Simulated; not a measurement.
Br+, 34 electrons, occupied as [Ar] 3d10 4s2 4p4.

All-electron calculation, Dirac Kohn-Sham, BLYP, spin-unpolarised, spherical densities, finite nucleus; open shells fill j = l - 1/2 first; Fermi nuclear charge, rms radius 4.1629 fm. Program: a radial shooting solver on a logarithmic mesh with Libxc functionals.

Energy parts (eV):
total: -70928.287
kinetic: 72735.759
electron-nucleus: -170936.015
Hartree: 29784.107
exchange-correlation: -2512.139

Orbitals (lengths in bohr, moments of r in powers of bohr):
orbital  occ.  eigenvalue (eV)       <r^4>   <1/r>      <r>
1s1/2       2        -13327.54  0.00001560   35.66  0.04274
2s1/2       2        -1743.657    0.003100   7.955   0.1893
2p1/2       2        -1571.601    0.002133   7.924   0.1627
2p3/2       4        -1524.060    0.002307   7.664   0.1666
3s1/2       2        -248.6998      0.1949   2.606   0.5514
3p1/2       2        -188.9003      0.2248   2.488   0.5570
3p3/2       4        -182.0539      0.2420   2.426   0.5676
3d3/2       4         -78.2906      0.4009   2.163   0.5878
3d5/2       6         -77.2033      0.4121   2.147   0.5919
4s1/2       2         -30.2055       14.72  0.8167    1.632
4p1/2       2         -17.6527       32.70  0.6794    1.943
4p3/2       2         -17.0781       35.37  0.6645    1.981

The highest occupied level is 4p3/2 at -17.078 eV. Summed over all electrons, <r^2> = 31.52 bohr^2, which gives a Langevin (diamagnetic) susceptibility term of -25 x 10^-6 cm^3/mol. The electron density at the nucleus is 4.439e+04 e/bohr^3.

Timing: the run behind this took 0.1 s of wall time on one thread (processor not recorded).
